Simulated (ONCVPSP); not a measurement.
**uranium (U), ONCV: configuration errors across variants**

ONCVPSP 4.0.1 input, shortened (lines: element, Z, core and valence counts, functional; n l f; lmax; l rc ep ncon nbas qcut; lloc lpopt rc5 dvloc0; l nproj debl; icmod fcfact rcfact), LDA (Perdew-Zunger), scalar-relativistic:

```
  U 92.00   13    5        3      upf
    1    0    2.00
    2    0    2.00
    2    1    6.00
    3    0    2.00
    3    1    6.00
    3    2   10.00
    4    0    2.00
    4    1    6.00
    4    2   10.00
    4    3   14.00
    5    0    2.00
    5    1    6.00
    5    2   10.00
    5    3    3.00
    6    0    2.00
    6    1    6.00
    6    2    1.50
    7    0    1.50
    3
    0    2.70    0.00    4    7    4.50
    1    2.10    0.00    4    7    4.10
    2    3.35    0.00    5    9    4.30
    3    1.70    0.00    4    8    8.60
    4    5    1.30    0.00
    0    2    3.60
    1    1    2.20
    2    2    3.80
    3    3    0.50
    3    2.50    1.15
```

All-electron excitation energies from the reference (eV): (1) 5f3 6s2 6p6 6d1 7s2 -0.984; (2) 5f3 6s2 6p6 6d1 7s1 5.947; (3) 5f3 6s2 6p6 6d1 7s0 18.293.

1 further variants failed, have other tests or another functional or relativity, and are left out.

A true bound ghost makes a file unfit for plane-wave use even where its test errors are small: the radial tests pick states by their node count and pass the ghost by.

Errors AE − PS in meV (a dash: test not solved or not reliable):

```json
{"change": "base", "(1)": "-0.9", "(2)": "-2.6", "(3)": "-8.8", "bound ghosts": "s, p, f", "GHOST(+) flags above zero": "d"}
{"change": "s: rc 3.06", "(1)": "-1.2", "(2)": "-2.6", "(3)": "-9.7", "bound ghosts": "s, p, f", "GHOST(+) flags above zero": "d"}
{"change": "d: debl 4.8", "(1)": "-0.9", "(2)": "-2.6", "(3)": "-8.7", "bound ghosts": "s, p, f", "GHOST(+) flags above zero": "d"}
{"change": "f: qcut 12.1", "(1)": "-0.9", "(2)": "-2.8", "(3)": "-8.7", "bound ghosts": "s, p", "GHOST(+) flags above zero": "d"}
{"change": "f: ncon 3, nbas 7", "(1)": "-0.9", "(2)": "-2.6", "(3)": "-9.0", "bound ghosts": "s, p", "GHOST(+) flags above zero": "d, f"}
```

Q: Give the same row for: all radii but the core radius scaled by about 1.18 (s 3.18, p 2.46, d 3.94, f 2.00 bohr); local potential polynomial inside 1.52 bohr (lpopt 5, dvloc0 0 Ha).

A: -0.4, -3.2, -12; bound ghosts: s; GHOST(+) flags above zero: d.

Cost: 6 timed runs behind this needed 6.1 to 6.6 s of wall time each (median 6.2 s), on one thread (processor not recorded).
